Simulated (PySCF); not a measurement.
Some computed properties have been withheld. Give your best values.

Species: C4H14GeOSi.
Structure used (PBE0-D3(BJ)/def2-SVP), in Å, numbered top down from 1:
```xyz
21
C4H14GeOSi angstrom
C     -2.6102   -1.7000   -0.8616
C     -1.3636   -0.8460   -0.6181
C     -1.6429    0.2105    0.4535
C     -0.9278   -0.1703   -1.9205
Si     0.0168   -1.9948   -0.0110
O      1.4081   -1.1478    0.3173
Ge     2.7967   -0.5556   -0.6186
H     -2.4356   -2.4752   -1.6258
H     -3.4464   -1.0718   -1.2169
H     -2.9483   -2.2038    0.0587
H     -0.7429    0.8038    0.6806
H     -1.9883   -0.2455    1.3953
H     -2.4291    0.9089    0.1152
H     -1.7237    0.4977   -2.2953
H     -0.0273    0.4500   -1.7806
H     -0.7130   -0.9048   -2.7139
H      0.2842   -3.0319   -1.0642
H     -0.4097   -2.6716    1.2519
H      2.6125    0.9578   -0.8291
H      2.8344   -1.2953   -1.9708
H      4.0544   -0.8468    0.2144
```

```json
{"property": "point group", "level": "PBE0-D3(BJ)/def2-SVP", "value": "?"}
{"property": "rotational constants A, B, C", "level": "PBE0-D3(BJ)/def2-SVP", "value": "?"}
{"property": "dipole moment", "level": "wB97X-D/def2-SVPD", "value": "?"}
{"property": "HOMO energy", "level": "wB97X-D/def2-SVPD", "value": "-9.31 eV"}
{"property": "LUMO energy", "level": "wB97X-D/def2-SVPD", "value": "1.57 eV"}
{"property": "lowest singlet excitation", "level": "TDDFT wB97X-D/def2-SVPD", "value": "6.74 eV (184 nm, f = 0.000)"}
{"property": "strongest line among the 10 lowest singlet transitions", "level": "TDDFT wB97X-D/def2-SVPD", "value": "S9 at 8.47 eV (146 nm, f = 0.079)"}
{"property": "lowest triplet excitation (Tamm–Dancoff)", "level": "TDA wB97X-D/def2-SVPD", "value": "?"}
{"property": "static isotropic polarisability", "level": "wB97X-D/def2-SVPD", "value": "108.4 au"}
{"property": "vertical ionisation energy", "level": "ΔSCF wB97X-D/def2-SVPD", "value": "9.34 eV"}
{"property": "electronic spatial extent ⟨r²⟩ about the centre of nuclear charge", "level": "wB97X-D/def2-SVPD", "value": "1902 bohr²"}
{"property": "13C chemical shifts (computed TMS as zero) by class", "level": "GIAO HF/pcSseg-1", "value": "?"}
{"property": "1H chemical shifts (computed TMS as zero) by class", "level": "GIAO HF/pcSseg-1", "value": "4.68 (H19/H20/H21), 4.11 (H17/H18), 0.85 (H8/H9/H10/H11/H12/H13/H14/H15/H16) ppm"}
{"property": "isotropic shieldings of nuclei other than C and H, by class", "level": "GIAO HF/pcSseg-1", "value": "359 (O6), 400 (Si5), 1589 (Ge7) ppm"}
{"property": "core binding energies", "level": "ΔSCF SCAN, pcX-2 on the ionised atom, pcseg-1 elsewhere, spin-free X2C, 2p3/2 from a spin–orbit splitting computed afterwards within the 2p shell", "value": "Si2p3/2 106.6 (Si5), C1s 290.0 (C2), C1s 290.4 (C1/C3/C4), O1s 537.1 (O6), Si1s 1846.5 (Si5) eV"}
```

Gas-phase values; electronic properties from PySCF, density fitting. The structure is a single PBE0-D3(BJ)/def2-SVP conformer in the gas phase; no vibrational or solvent corrections. Relativistic effects, spin–orbit coupling among them, are left out (core-ionisation runs apart) although an element past zinc is present. Atoms bound to Ge lack the heavy atom's spin–orbit term in their shielding, so their NMR values are less reliable. NMR classes are plain means over equivalent atoms (diastereotopic ones count apart unless rotation or inversion swaps them), as if these changed places fast; in this geometry the members of some classes differ.

Problem. Give the point group.

Solution. C1.

Problem. Give the lowest triplet excitation (Tamm–Dancoff).

Solution. 6.50 eV.

Problem. The dipole moment?

Solution. 1.16 D.

Problem. The rotational constants A, B, C?

Solution. 2.947, 0.643, 0.613 GHz.

Problem. What are the 13C chemical shifts (computed TMS as zero) by class?

Solution. 23.7 (C1/C3/C4), 10.7 (C2) ppm.

The vertical singlet–triplet gap S1 − T1 is 0.24 eV (TDDFT singlet less Tamm–Dancoff triplet; S1: HOMO→LUMO, weight 0.75; T1: HOMO→LUMO, weight 0.71). In wavenumbers S1 is 54400 cm⁻¹ (1 eV = 8065.54 cm⁻¹). With B = h/(8π²I), that is 505.379 GHz u Å² over I, the principal moments of inertia are 171.5, 785.5 and 824.6 u Å² (most abundant isotopes).

Time and hardware: 4 timed runs behind this (inputs of 21 atoms) took 36 s to 6.8 min of wall time each, on one thread (processor not recorded). Among them: HF/pcSseg-1 NMR shielding, 36 s; TDDFT wB97X-D/def2-SVPD, 6.6 min; PBE0-D3(BJ)/def2-SVP geometry optimisation, 6.8 min. Each time covers all that its run computed.
